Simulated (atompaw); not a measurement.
# thorium: variants of one PAW (atompaw) potential

Base potential:

* Element: thorium (Th)
* Generator: atompaw 4.2.0.5
* Type: PAW
* Functional: PBE
* Relativity: scalar-relativistic
* Frozen core: [Rn]
* Valence charge: 4
* Reference configuration: 5f0 6d2 7s0 7p0 (charge +2)
* Partial waves: 7s (bound, empty): rc 3.00 bohr; 7s channel at -0.5 Ry: rc 3.00 bohr; 7p (bound, empty): rc 3.00 bohr; 7p channel at -0.35 Ry: rc 3.00 bohr; 6d (bound): rc 3.00 bohr; 6d channel at 0.75 Ry: rc 2.90 bohr; 5f (bound, empty): rc 1.85 bohr; 5f channel at 0.3 Ry: rc 1.85 bohr
* Local potential: vpsmatchnc scheme with l = 4 at 1 Ry, radius 2.00 bohr
* Core correction: smooth core density matched at 1.55 bohr
* Augmentation charge: besselshape compensation charge, radius 2.45 bohr; PAW radius 3.00 bohr; waves and projectors: custom polynom2 7 10 vanderbiltortho

All-electron outer shells of the reference configuration (PBE, scalar-relativistic, ld1.x):

| shell | level (eV) | outermost node (bohr) | outermost maximum (bohr) |
| --- | --- | --- | --- |
| 6s | -58.80 | 0.81 | 1.42 |
| 6p | -36.16 | 0.92 | 1.67 |
| 5f | -16.62 | 0.46 | 1.15 |
| 7s | -14.99 | 1.80 | 3.28 |
| 6d | -14.90 | 1.12 | 2.31 |
| 7p | -10.27 | 2.21 | 4.16 |

Cutoffs, loose and tight: the cutoffs (Ry, on a coarse ladder) from which the occupation-weighted sum of valence levels, in a spherical-Bessel basis at the reference potential, stays within 10 and 1 mRy of its value at 400 Ry. They see the waves, projectors and local potential, not the compensation charge or the core. A dash means not determined.

For the base: The cutoffs count occupied waves only; the empty 5f level needs 25 Ry at the loose tolerance.

A true bound ghost makes a file unfit for plane-wave use even where its test errors are small: the radial tests pick states by their node count and pass the ghost by.

```csv
change,outcome,"cutoff, loose","cutoff, tight",bound ghosts
base,generated,12 Ry,45 Ry,"s, p, d"
"all radii scaled by about 0.75 (s 2.26, p 2.26, d 2.26, f 1.40 bohr); local potential vpsmatchnc scheme with l = 4 at 1 Ry, radius 1.50 bohr; augmentation besselshape compensation charge, radius 1.84 bohr; PAW radius 2.26 bohr; waves and projectors: custom polynom2 7 10 vanderbiltortho; core correction smooth core density matched at 1.16 bohr",failed: atompaw: The overlap operator has at least one negative eigenvalue!,–,–,–
"all radii scaled by about 0.83 (s 2.48, p 2.48, d 2.48, f 1.52 bohr); local potential vpsmatchnc scheme with l = 4 at 1 Ry, radius 1.64 bohr; augmentation besselshape compensation charge, radius 2.02 bohr; PAW radius 2.48 bohr; waves and projectors: custom polynom2 7 10 vanderbiltortho; core correction smooth core density matched at 1.28 bohr",generated,25 Ry,35 Ry,"s, p, d"
"all radii scaled by about 0.87 (s 2.62, p 2.62, d 2.62, f 1.62 bohr); local potential vpsmatchnc scheme with l = 4 at 1 Ry, radius 1.76 bohr; augmentation besselshape compensation charge, radius 2.14 bohr; PAW radius 2.62 bohr; waves and projectors: custom polynom2 7 10 vanderbiltortho; core correction smooth core density matched at 1.36 bohr",generated,15 Ry,40 Ry,"s, p, d"
"all radii scaled by about 0.93 (s 2.78, p 2.78, d 2.78, f 1.72 bohr); local potential vpsmatchnc scheme with l = 4 at 1 Ry, radius 1.84 bohr; augmentation besselshape compensation charge, radius 2.26 bohr; PAW radius 2.78 bohr; waves and projectors: custom polynom2 7 10 vanderbiltortho; core correction smooth core density matched at 1.44 bohr",generated,15 Ry,40 Ry,"s, p, d"
"all radii scaled by about 1.06 (s 3.18, p 3.18, d 3.18, f 1.96 bohr); local potential vpsmatchnc scheme with l = 4 at 1 Ry, radius 2.12 bohr; augmentation besselshape compensation charge, radius 2.60 bohr; PAW radius 3.18 bohr; waves and projectors: custom polynom2 7 10 vanderbiltortho; core correction smooth core density matched at 1.64 bohr",generated,10 Ry,25 Ry,"s, p, d"
"all radii scaled by about 1.11 (s 3.34, p 3.34, d 3.34, f 2.06 bohr); local potential vpsmatchnc scheme with l = 4 at 1 Ry, radius 2.22 bohr; augmentation besselshape compensation charge, radius 2.72 bohr; PAW radius 3.34 bohr; waves and projectors: custom polynom2 7 10 vanderbiltortho; core correction smooth core density matched at 1.72 bohr",failed: atompaw: The overlap operator has at least one negative eigenvalue!,–,–,–
"all radii scaled by about 1.16 (s 3.48, p 3.48, d 3.48, f 2.14 bohr); local potential vpsmatchnc scheme with l = 4 at 1 Ry, radius 2.32 bohr; augmentation besselshape compensation charge, radius 2.84 bohr; PAW radius 3.48 bohr; waves and projectors: custom polynom2 7 10 vanderbiltortho; core correction smooth core density matched at 1.80 bohr",failed: atompaw: The overlap operator has at least one negative eigenvalue!,–,–,–
"all radii scaled by about 1.21 (s 3.64, p 3.64, d 3.64, f 2.24 bohr); local potential vpsmatchnc scheme with l = 4 at 1 Ry, radius 2.42 bohr; augmentation besselshape compensation charge, radius 2.98 bohr; PAW radius 3.64 bohr; waves and projectors: custom polynom2 7 10 vanderbiltortho; core correction smooth core density matched at 1.88 bohr",generated,8 Ry,21 Ry,"s, p, d"
```

**Question.** What comes out with this change to the base: all radii scaled by about 1.30 (s 3.90, p 3.90, d 3.90, f 2.40 bohr); local potential vpsmatchnc scheme with l = 4 at 1 Ry, radius 2.60 bohr; augmentation besselshape compensation charge, radius 3.18 bohr; PAW radius 3.90 bohr; waves and projectors: custom polynom2 7 10 vanderbiltortho; core correction smooth core density matched at 2.02 bohr?

**Answer.** outcome: generated; cutoff, loose: 8 Ry; cutoff, tight: 18 Ry; bound ghosts: s, p, d.

Reading the sweep of the scale of all radii (base = 1) (base included, trends over the rows without a ghost): Bound ghosts are found at 0.83, 0.87, 0.93, 1, 1.06, 1.21, 1.3. Every judged row has one, so this setting neither creates nor removes them. The generation fails at 0.75, 1.11, 1.16.

Time and hardware: 9 timed runs behind this (3 unconverged or failed) lasted 6.8 to 7.7 s of wall time each (median 7.2 s), on one thread (processor not recorded).
